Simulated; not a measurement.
Fr3.8+, 83.2 electrons, occupied as [Hg] 6p(1/2: 2, 3/2: 1.2) (fractional occupations, a model configuration). All-electron calculation, Dirac Kohn-Sham, PBEsol, spin-unpolarised, spherical densities, finite nucleus; Fermi nuclear charge, rms radius 5.6951 fm. Program: a radial shooting solver on a logarithmic mesh with Libxc functionals. Some entries of the table are withheld. Estimate them.

| orbital | occ. | eigenvalue (Ry) | r(max) (bohr) |
|---|---|---|---|
| 1s1/2 | 2 | -7431.100 | 0.008957 |
| 2s1/2 | 2 | -1360.482 | 0.05279 |
| 2p1/2 | 2 | -1310.543 | 0.03816 |
| 2p3/2 | 4 | -1096.865 | 0.04647 |
| 3s1/2 | 2 | -337.5950 | 0.1487 |
| 3p1/2 | 2 | -314.7160 | 0.1380 |
| 3p3/2 | 4 | -266.2365 | 0.1546 |
| 3d3/2 | 4 | -228.8852 | 0.1195 |
| 3d5/2 | 6 | -218.7777 | 0.1239 |
| 4s1/2 | 2 | -83.70744 | (1) |
| 4p1/2 | 2 | -73.54861 | (2) |
| 4p3/2 | 4 | -61.27642 | (3) |
| 4d3/2 | 4 | -44.78460 | 0.3509 |
| 4d5/2 | 6 | -42.50039 | 0.3607 |
| 4f5/2 | 6 | -20.93323 | 0.3120 |
| 4f7/2 | 8 | -20.37290 | 0.3163 |
| 5s1/2 | 2 | -18.94199 | 0.7049 |
| 5p1/2 | 2 | (4) | 0.7308 |
| 5p3/2 | 4 | (5) | 0.8041 |
| 5d3/2 | 4 | -7.13818 | 0.8924 |
| 5d5/2 | 6 | -6.76873 | 0.9184 |
| 6s1/2 | 2 | -4.63119 | 1.555 |
| 6p1/2 | 2 | -3.60980 | 1.715 |
| 6p3/2 | 1.2 | -3.17805 | 1.898 |

Answer. 
(1) 4s1/2 r(max) (bohr): 0.3323
(2) 4p1/2 r(max) (bohr): 0.3288
(3) 4p3/2 r(max) (bohr): 0.3618
(4) 5p1/2 eigenvalue (Ry): -15.20044
(5) 5p3/2 eigenvalue (Ry): -12.55900

Run time: the run behind this needed 0.16 s of wall time on one thread (processor not recorded).
